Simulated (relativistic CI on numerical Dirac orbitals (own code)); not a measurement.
Ds48+: q coefficients and field-shift factors

Computed by Dirac-Coulomb-Breit CI, separate exchange-only KLI orbitals for each configuration, derivatives by finite differences, unscaled Slater integrals, QED left out (own radial code, finite nucleus).

Configurations in the expansion (outside the closed core [Kr] 4d10): 4f14 5s2, 4f14 5s 5p, 4f14 5p2, 4f14 5s 5d, 4f14 5s 5f, 4f14 5d2, 4f12 5s2 5p2, 4f14 5p 5d. Levels of other configurations are missing.

With x = (α/α₀)² − 1 an excitation energy changes as ω = ω₀ + qx; K = 2q/ω₀ is the relative enhancement. Terms are leading LS components, so labels can repeat. The field-shift factor is F = δν/δ⟨r²⟩ for the transition from the lowest level.

Lowest level 4f14 5s2 1S_0.

| Level | ω₀ (cm⁻¹) | q (cm⁻¹) | K | F (GHz/fm²) |
| --- | --- | --- | --- | --- |
| 4f14 5s 5p 3P°_0 | 799630 | 217100 | 0.543 | -21800 |
| 4f14 5s 5p 3P°_1 | 862160 | 239200 | 0.555 | -21900 |
| 4f14 5p2 3P_0 | 1799463 | 486300 | 0.54 | -43800 |
| 4f14 5s 5p 3P°_2 | 2784581 | 3.607e+06 | 2.59 | -27700 |
| 4f14 5s 5p 1P°_1 | 2895418 | 3.568e+06 | 2.46 | -27400 |
| 4f14 5p2 3P_1 | 3723623 | 3.832e+06 | 2.06 | -49500 |
| 4f14 5p2 1D_2 | 3736246 | 3.828e+06 | 2.05 | -48900 |
| 4f14 5s 5d 3D_1 | 4157247 | 3.688e+06 | 1.77 | -27400 |
| 4f14 5s 5d 3D_2 | 4189722 | 3.688e+06 | 1.76 | -27700 |
| 4f14 5s 5d 3D_3 | 4497920 | 4.06e+06 | 1.81 | -27400 |
| 4f14 5s 5d 1D_2 | 4552765 | 4.043e+06 | 1.78 | -27600 |
| 4f14 5p 5d 3F°_2 | 5004247 | 3.942e+06 | 1.58 | -49400 |
| 4f14 5p 5d 3D°_1 | 5121626 | 3.912e+06 | 1.53 | -49400 |

At this charge energies of transitions that change n are usually good to better than 1 %, and those within a shell (Δn = 0) to a few per cent.
